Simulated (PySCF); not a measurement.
# Finite-field polarisability of Si⁻ (silicon, charge -1)

[Ne] 3s2 3p3, high-spin 4S determinant. All numbers are calculated (PySCF 2.14, scalar relativity by spin-free X2C-1e, in x2c-TZVPPall with one added diffuse shell each of s, p, d type (6s6p4d1f, 51 functions)). Frozen: [Ne]. Energy changes in a uniform field (μhartree):

```json
{"axis": "x", "F (au)": "0.0014", "HF": "-105.953", "MP2": "-103.146", "CCSD": "-104.667", "CCSD(T)": "-105.508"}
{"axis": "x", "F (au)": "0.0028", "HF": "-424.583", "MP2": "-413.103", "CCSD": "-419.296", "CCSD(T)": "-422.636"}
```

Question: Derive α along x at CCSD(T) from the two fields.

Answer: With ΔE = −αF²/2 − γF⁴/24, α = −(16 ΔE(F) − ΔE(2F))/(6F²) = 107.6 bohr³.

Question: And the mean polarisability at each level?

Answer: HF 108.1, MP2 105.2, CCSD 106.8, CCSD(T) 107.6 bohr³.

The polarisability of an anion needs two sets of diffuse s and p functions; this basis lacks them, so these values show the method and not the converged property.
